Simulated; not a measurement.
Polarisability of the vanadium ion V3+, [Ar] 3d2, at imaginary frequency. All-electron calculation, scalar-relativistic Kohn-Sham, LDA (Slater exchange, VWN5 correlation), spin-unpolarised, spherical densities, finite nucleus; Fermi nuclear charge, rms radius 3.6002 fm. Program: a radial shooting solver on a logarithmic mesh with Libxc functionals. Response by self-consistent Sternheimer equations with the Hartree and adiabatic LDA kernel, the relativistic mass of each level held fixed and spin-orbit coupling left out.

w (hartree)  alpha1(iw) (bohr^3)
0.00266                    2.341
0.0143                     2.340
0.0360                     2.338
0.0697                     2.330
0.118                      2.311
0.186                      2.270
0.280                      2.192
0.413                      2.062
0.605                      1.866
0.892                      1.596
1.35                       1.246
2.12                      0.8317
3.59                      0.4357
6.94                      0.1627
17.5                     0.03641

Static values: alpha1 = 2.341 bohr^3 (0.3469 angstrom^3; uncoupled 3.153). C6 = 6.006, triple-dipole C9 = 9.732 atomic units. One-pole (London) frequency 4 C6 / (3 alpha1^2) = 1.461 hartree, against 1.368 for minus the highest occupied eigenvalue.

Run time: the run behind this took 0.62 s (wall time) on one thread (processor not recorded).
